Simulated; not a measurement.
Reactions of C₁₂H₁₂Ge (`c1cc[c]([GeH2][c]2ccccc2)cc1`).

Isolated molecules relaxed with PBE0-D4/def2-TZVP; ΔE leaves out vibrations. CCSD(T)/CBS adds triple-zeta CCSD(T) − MP2 to the extrapolated MP2 energy (def2 sets, frozen cores). This one scheme is used for every species, atoms too. Functionals use def2-TZVPP. Open shells (•) are unrestricted, without spin–orbit coupling. Spin–orbit coupling would lower the free atoms: a little for C; clearly for Ge. Bonds to Ge are less sure, by a few kJ/mol each and by 10 to 20 or more in all where they break to atoms, as the def2 sets lack core-valence functions. Scalar relativity is left out up to krypton. Each species was taken in one conformer, which may not be the lowest.

```csv
reaction,MP2/CBS(def2) (eV),HF/CBS(def2) (eV),r2SCAN-D4 (eV),CCSD/CBS(def2) (eV)
`c1cc[c]([GeH2][c]2ccccc2)cc1` + H₂S → `Sc1ccccc1` + `[GeH3][c]1ccccc1`,0.38,0.29,0.23,0.37
`c1cc[c]([GeH2][c]2ccccc2)cc1` + `C#N` → `N#Cc1ccccc1` + `[GeH3][c]1ccccc1`,-0.02,-0.30,-0.26,-0.08
`c1cc[c]([GeH2][c]2ccccc2)cc1` → `[GeH2]` + `c1ccc(-c2ccccc2)cc1`,1.86,1.25,1.66,1.61
`c1cc[c]([GeH2][c]2ccccc2)cc1` + `C=COC` → `C=COCc1ccccc1` + `[GeH3][c]1ccccc1`,0.37,0.15,0.24,0.27
`c1cc[c]([GeH2][c]2ccccc2)cc1` → 12 C• + Ge• + 12 H•,124.51,90.09,122.36,118.75
`c1cc[c]([GeH2][c]2ccccc2)cc1` + H₂ → `[GeH3][c]1ccccc1` + `c1ccccc1`,-0.15,-0.70,-0.35,-0.37
`c1cc[c]([GeH2][c]2ccccc2)cc1` + `C[SiH](Cl)Cl` → `C[Si](Cl)(Cl)c1ccccc1` + `[GeH3][c]1ccccc1`,-0.18,-0.17,-0.25,-0.18
```

Task: Give the CCSD(T)/CBS values in the same order. (Best estimate.)

Result: the program gave: 0.37, -0.06, 1.67, 0.30, 121.10, -0.28, -0.19 eV.

Largest T1 diagnostic: 0.014, for `C#N`.

Wall-clock times of runs on species here (2 to 25 atoms): PBE0-D4/def2-TZVPP single point (14 runs), 0.05 to 8 s each on 2 to 11 threads, plus one NVIDIA H100 GPU for 7 of the runs; PBE0-D4/def2-TZVP vibrational analysis (9 runs), 0.15 s to 3.5 min each on 2 threads, plus one NVIDIA H100 GPU for 3 of the runs. They ran on AMD EPYC 7R13 or Arm Neoverse V1 (where recorded). Some hosts and some GPUs were shared, so the times are rough. The program was a development build.
